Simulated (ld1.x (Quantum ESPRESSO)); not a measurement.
## Pseudopotential generation for Ga (Z = 31): PAW, Wu–Cohen, scalar-relativistic.

ld1.x (Quantum ESPRESSO) 7.5 was run on this input:

```
&input
   title='Ga', zed=31., rel=1, dft='WC', iswitch=3,
   config='[Ar] 3d10 4s2 4p0 4f-2',
   nld=4, rlderiv=1.85, eminld=-4.0, emaxld=5.0, deld=0.02
 /
 &inputp
   pseudotype=3, lpaw=.true., tm=.true., lloc=-1, rcloc=1.15,
   nlcc=.false.,
   which_augfun='BESSEL', rmatch_augfun=0.45,
   file_pseudopw='Ga.UPF', file_wfcaegen='ae.wfc', file_wfcncgen='nc.wfc', file_beta='beta', file_chi='chi', file_wfcusgen='us.wfc'
 /
8
4S  1  0   2.00   0.00  1.50  1.70  0.0
4S  1  0   0.00   0.30  1.50  1.70  0.0
4P  2  1   0.00   0.00  0.95  0.95  0.0
4P  2  1   0.00   1.15  0.95  0.95  0.0
3D  3  2  10.00   0.00  0.55  0.75  0.0
3D  3  2   0.00  -1.45  0.55  0.75  0.0
4F  4  3  -2.00   0.25  1.60  1.70  0.0
4F  4  3  -2.00   1.80  1.60  1.70  0.0
 &test
   configts(1)='3d10 4s2 4p0'
 /
```

Command:

```bash
ld1.x < Ga.in > Ga.out
```

The program printed (shortened: banner, matrices, multipoles, cross overlaps and the repeated all-electron block are left out):

```
[... start of the log left out ...]
     s(2S/2S) =  1.000000  <r> =   0.2179  <r2> =    0.0560  r(max) =   0.1833
     s(2P/2P) =  1.000000  <r> =   0.1907  <r2> =    0.0446  r(max) =   0.1464
     s(3S/3S) =  1.000000  <r> =   0.6522  <r2> =    0.4913  r(max) =   0.5647
     s(3P/3P) =  1.000000  <r> =   0.6794  <r2> =    0.5447  r(max) =   0.5647
     s(3D/3D) =  1.000000  <r> =   0.8080  <r2> =    0.8536  r(max) =   0.5305
     s(4S/4S) =  1.000000  <r> =   2.2039  <r2> =    5.5801  r(max) =   1.8515
     s(4P/4P) =  1.000000  <r> =   2.8334  <r2> =    9.3529  r(max) =   2.2899

     ------------------------ End of All-electron run ------------------------

     --------------------- Generating PAW atomic setup --------------------

      Generating local potential from pseudized AE potential:
      Matching radius rcloc =   1.1500

      Local pseudo, rcloc= 1.151 Estimated cut-off energy=    18.29 Ry

      Computing core charge for PAW:

       r > 0.31 : true rho core
       r < 0.31 : rho core = a sin(br)/r    a=  71.93  b=   7.87

      Integrated core pseudo-charge :  11.33
      Wfc-us  4S rcutus= 1.718  Estimated cut-off energy=    14.68 Ry
      Wfc-us  4S rcutus= 1.718  Estimated cut-off energy=    16.92 Ry
      Wfc-us  3D rcutus= 0.753  Estimated cut-off energy=   200.20 Ry
      Wfc-us  3D rcutus= 0.753  Estimated cut-off energy=   202.14 Ry
      Wfc-us  4F rcutus= 1.718  Estimated cut-off energy=    47.47 Ry
      Wfc-us  4F rcutus= 1.718  Estimated cut-off energy=    48.75 Ry

 %%%%%%%%%%%%%%%%%%%%%%%%%%%%%%%%%%%%%%%%%%%%%%%%%%%%%%%%%%%%%%%%%%%%%%%%%%%%%%
     Error in routine invmat (3):
     error in DGETRF
 %%%%%%%%%%%%%%%%%%%%%%%%%%%%%%%%%%%%%%%%%%%%%%%%%%%%%%%%%%%%%%%%%%%%%%%%%%%%%%

     stopping ...
```

The run stopped because a PAW channel has rcut = rcutus, so it is not pseudised and its block of the matrix B = ⟨φ|χ⟩ is zero.

The run took about 0.67 s on one core of a shared server CPU.
